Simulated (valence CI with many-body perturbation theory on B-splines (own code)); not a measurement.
**Cm75+: E2, M1 decay**

Calculated by configuration interaction combined with many-body perturbation theory (CI+MBPT): three valence electrons over a frozen Dirac-Fock core [Ar], radial functions for each j: 9 s, 9 p, 10 d, 8 f, 5 g, 3 h, 1 i, with the one-electron correlation potential Σ1, the two-electron term Σ2, the three-electron term Σ3, Breit, model QED; selected CI, second order for the rest (own B-spline code, finite nucleus).

The last digits are not significant, and no measured levels were compared; by estimate large intervals hold to a few tenths of a per cent, small ones and those within an open d or f shell to about a per cent. Only levels of the ground parity were solved; by the run's estimate the other parity begins above the list, which can be wrong where configurations are misplaced.

Lines 1 to 7 of 7 in falling wavelength, among levels below 2432000 cm⁻¹, chosen from the decays that carry over 1 % of a level's rate. Wavelengths and rates use the calculated energies. Electric multipoles are in the length gauge, E1 and E2 with the static RPA response of the core. S is in atomic units (e²a₀⁴ for E2 and M2, e²a₀⁶ for E3), for M1 in squared Bohr magnetons. Weak lines are less certain than strong ones. Lines between different terms over intervals too small for the method are left out, as are lines whose strength nearly cancels. The highest levels of a list are the least certain.

Levels are named by their leading jj configuration (3d3/2^4 stands for four electrons in 3d with j = 3/2), which in mixed levels can hold well under half, so a name can repeat and another be missing. Letters in brackets count levels of one name in rising energy.

```json
{"λ vac (Å)": "1071", "Upper": "(3d3/2^2 3d5/2) J=9/2", "Lower": "(3d3/2^2 3d5/2) J=5/2 [a]", "Type": "E2", "A (s⁻¹)": "2.12e-04", "S (a.u.)": "2.67e-06"}
{"λ vac (Å)": "912.2", "Upper": "(3d3/2^2 3d5/2) J=7/2", "Lower": "(3d3/2^2 3d5/2) J=5/2 [a]", "Type": "M1", "A (s⁻¹)": "1.20e+04", "S (a.u.)": "2.71e+00"}
{"λ vac (Å)": "51.90", "Upper": "(3d3/2^2 3d5/2) J=5/2 [a]", "Lower": "(3d3/2^3) J=3/2", "Type": "M1", "A (s⁻¹)": "1.49e+08", "S (a.u.)": "4.64e+00"}
{"λ vac (Å)": "50.16", "Upper": "(3d3/2^2 3d5/2) J=3/2", "Lower": "(3d3/2^3) J=3/2", "Type": "M1", "A (s⁻¹)": "1.16e+08", "S (a.u.)": "2.17e+00"}
{"λ vac (Å)": "49.11", "Upper": "(3d3/2^2 3d5/2) J=7/2", "Lower": "(3d3/2^3) J=3/2", "Type": "E2", "A (s⁻¹)": "5.68e+04", "S (a.u.)": "1.16e-04"}
{"λ vac (Å)": "48.69", "Upper": "(3d3/2^2 3d5/2) J=1/2", "Lower": "(3d3/2^3) J=3/2", "Type": "M1", "A (s⁻¹)": "4.23e+07", "S (a.u.)": "3.62e-01"}
{"λ vac (Å)": "42.76", "Upper": "(3d3/2^2 3d5/2) J=5/2 [b]", "Lower": "(3d3/2^3) J=3/2", "Type": "M1", "A (s⁻¹)": "8.17e+06", "S (a.u.)": "1.42e-01"}
```

The calculation behind this took 32 s of wall time on one thread of Arm Neoverse V1. The host was shared, so the time is rough.
